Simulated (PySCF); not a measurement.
All values below come from TPSSh-D3(BJ)/def2-TZVP // B3LYP-D3(BJ)/def2-TZVP run with PySCF. Gas-phase values, no solvent. One relaxed conformer stands for a flexible species; it need not be the lowest. Excitations are Tamm–Dancoff values on a coarser integration grid. The basis has no diffuse functions, so Rydberg states are missing or too high.

Reference species (SMILES): `O=[SiH]C=[SiH2]` (O–Si–C–Si torsion 0°) (neutral, multiplicity 1).

```yaml
S1 oscillator strength: 0.000
brightest of the four lowest singlets (TDA): 5.14 eV
HOMO: -6.73 eV
```

Changed species: `C=[SiH][SiH]=O` (C–Si–Si–O torsion 180°).

Problem. What does the change do to the S1 oscillator strength, brightest of the four lowest singlets (TDA) and HOMO?

Solution. the S1 oscillator strength stays essentially unchanged; the brightest of the four lowest singlets (TDA) falls by 0.90 eV, to 4.24 eV; the HOMO drops by 0.08 eV, to -6.81 eV.
